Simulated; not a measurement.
Program: an electronic-structure code.

The input (input.yaml):

```yaml
crystal:
  periodic: [false, false, false]
  atoms:
    - { symbol: Si, position_ang: [-0.522415, 1.997229, 2.171562] }
    - { symbol: C, position_ang: [0.2021, 2.070158, 0.41191] }
    - { symbol: C, position_ang: [0.363213, 0.845492, -0.085676] }
    - { symbol: C, position_ang: [0.527899, -0.37885, -0.601886] }
    - { symbol: O, position_ang: [-0.512044, -1.139329, -1.221063] }
    - { symbol: Si, position_ang: [-0.084827, -2.663715, -1.779894] }
    - { symbol: H, position_ang: [-1.668478, 2.80462, 2.277042] }
    - { symbol: H, position_ang: [-1.044057, 0.659031, 2.405422] }
    - { symbol: H, position_ang: [0.41702, 2.44873, 3.134517] }
    - { symbol: H, position_ang: [0.147058, 3.044234, -0.092755] }
    - { symbol: H, position_ang: [1.609771, -0.711111, -0.630918] }
    - { symbol: H, position_ang: [-1.015887, -3.08805, -2.839211] }
    - { symbol: H, position_ang: [-0.407269, -3.83501, -0.831786] }
    - { symbol: H, position_ang: [1.366454, -2.424502, -1.936684] }
basis:
  gaussian: { orbitals: STO-3G }
hamiltonian:
  xc: pbe0
  dispersion: d4
md:
  timestep: 0.25
  n_steps: 25
  ensemble: langevin
  temperature: 400.0
  initial_velocities: maxwell_boltzmann
  seed: 706916
scf:
  lower_state_search: "off"
```

Command:

```bash
$ dft run input.yaml --threads 1 --pin off --max-ram 2048MiB --backend cpu --events-out ev --progress --plain --runs-dir out
```

Task: What does the program answer?

Result: The program refused the input.

```
Error: YAML parse error: error: line 26 column 13: unknown variant `langevin`, expected one of nve, nve_milne, nvt_langevin, nvt_nose_hoover, npt_langevin
  --> <input>:26:13
   |
24 |   timestep: 0.25
25 |   n_steps: 25
26 |   ensemble: langevin
   |             ^ unknown variant `langevin`, expected one of nve, nve_milne, nvt_langevin, nvt_nose_hoover, npt_langevin
27 |   temperature: 400.0
28 |   initial_velocities: maxwell_boltzmann
```

Cost: the PBE0-D4/STO-3G dynamics run behind this (14 atoms in its input) lasted 0.02 s of wall time on one thread of Intel Xeon Platinum 8488C (Sapphire Rapids). The host was shared, so the time is rough. The program was a development build.
